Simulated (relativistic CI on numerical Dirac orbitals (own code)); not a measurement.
Level scheme of Mc⁸⁹⁺

Method of calculation: Dirac-Coulomb-Breit CI, separate exchange-only KLI orbitals for each configuration, QED by a radiative potential, unscaled Slater integrals (own radial code, finite nucleus).

Configuration list (outside the closed core [Ne]): 3s2 3p6 3d8, 3s2 3p5 3d9, 3s2 3p4 3d10, 3s 3p6 3d9, 3p6 3d10, 3s2 3p6 3d7 4s, 3s 3p5 3d10, 3s2 3p6 3d7 4p, 3s2 3p6 3d7 4d, 3s2 3p4 3d9 4s, 3s2 3p5 3d8 4s, 3s2 3p6 3d7 4f, 3s2 3p6 3d6 4s2, 3s2 3p4 3d9 4p, 3s2 3p6 3d6 4s 4p, 3s2 3p5 3d8 4p. Levels of other configurations are missing.

The lowest level is 3s2 3p6 3d8 3F_4, with 82 % of that term; Hund's rules for 3s2 3p6 3d8 give 3F with J = 4, in agreement.

```tsv
No.	Configuration	Term	J	E (eV)	%	Next component (%)	Landé g
1	3s2 3p6 3d8	3F	4	0.00	82	18 1G	1.174
2	3s2 3p6 3d8	1D	2	17.36	48	44 3P	1.165
3	3s2 3p6 3d8	1S	0	56.66	57	42 3P	
4	3s2 3p6 3d8	3F	3	540.05	100		1.051
5	3s2 3p6 3d8	3P	2	557.64	51	27 3F	1.133
6	3s2 3p6 3d8	1G	4	563.06	82	18 3F	1.013
7	3s2 3p6 3d8	3P	1	569.28	100		1.472
8	3s2 3p6 3d8	3F	2	1092.84	66	29 1D	0.772
9	3s2 3p6 3d8	3P	0	1138.06	58	42 1S	
10	3s2 3p5 3d9	3F°	4	1204.41	100		1.218
11	3s2 3p5 3d9	1D°	2	1223.04	48	41 3P°	1.173
12	3s2 3p5 3d9	3D°	3	1251.16	73	24 1F°	1.214
13	3s2 3p5 3d9	1P°	1	1271.98	59	32 3P°	1.083
14	3s2 3p5 3d9	3D°	2	1770.43	54	19 1D°	1.038
15	3s2 3p5 3d9	3F°	3	1785.84	54	41 1F°	1.026
16	3s2 3p5 3d9	3P°	0	1786.83	100		
17	3s2 3p5 3d9	3P°	1	1786.89	52	41 3D°	1.019
18	3s2 3p4 3d10	3P	2	2468.39	67	33 1D	1.301
19	3s2 3p4 3d10	1S	0	2506.20	66	34 3P	
20	3s2 3p6 3d7 4s	5F	5	4245.09	51	41 3G	1.257
21	3s2 3p6 3d7 4s	3F	4	4252.56	41	23 1G	1.095
22	3s2 3p6 3d7 4s	3P	2	4273.26	50	18 3D	1.378
23	3s2 3p6 3d7 4s	1P	1	4276.23	32	31 3D	0.972
24	3s2 3p6 3d7 4s	3D	3	4287.45	54	21 5P	1.311
25	3s2 3p6 3d7 4s	1D	2	4291.92	32	22 3D	1.041
26	3s2 3p6 3d7 4p	3F°	4	4447.81	34	27 5D°	1.230
27	3s2 3p6 3d7 4p	3G°	5	4450.20	36	17 3H°	1.123
28	3s2 3p5 3d9	3P°	2	4473.09	47	35 3D°	1.263
29	3s2 3p6 3d7 4p	3P°	1	4474.46	30	22 3D°	1.309
30	3s2 3p6 3d7 4p	3D°	2	4475.41	29	24 3F°	1.042
31	3s2 3p5 3d9	3F°	3	4482.13	40	33 1F°	1.076
32	3s2 3p6 3d7 4p	3P°	2	4489.47	28	27 3D°	1.265
33	3s2 3p6 3d7 4p	3F°	3	4491.16	25	21 3D°	1.086
34	3s2 3p6 3d7 4s	5F	4	4789.84	72	11 1G	1.244
35	3s2 3p6 3d7 4s	3F	3	4794.83	45	33 5F	1.040
36	3s2 3p6 3d7 4s	5F	5	4797.75	42	27 3H	1.185
37	3s2 3p6 3d7 4s	3F	4	4803.27	41	37 3H	1.010
38	3s2 3p6 3d7 4s	3H	6	4810.87	100		1.135
39	3s2 3p6 3d7 4s	5P	2	4811.46	34	23 3D	1.279
40	3s2 3p6 3d7 4s	5P	1	4811.65	27	26 3P	1.169
41	3s2 3p6 3d7 4s	5P	3	4813.31	51	27 3D	1.429
42	3s2 3p6 3d7 4s	1H	5	4815.70	60	39 3H	0.983
43	3s2 3p6 3d7 4s	3P	1	4817.33	49	19 5P	1.412
44	3s2 3p6 3d7 4s	3P	0	4820.07	100		
45	3s2 3p6 3d7 4s	3P	2	4820.54	42	20 1D	1.219
```

Energies count from the lowest computed level; ° marks odd parity.

The mean weight of the leading LS term, summed over parents, in these 45 levels is 56 %, and that of the leading jj configuration (from the same eigenvectors) 100 %, so jj coupling describes them better and the LS labels are nominal.

At this charge energies of transitions that change n are usually good to better than 1 %, and those within a shell (Δn = 0) to a few per cent.

LS names give the leading component of a level, which can be under half, so a name can repeat, a term be missing and a line seem to break the LS rules.

The run behind this took 0.7 s of wall time on one thread (processor not recorded).
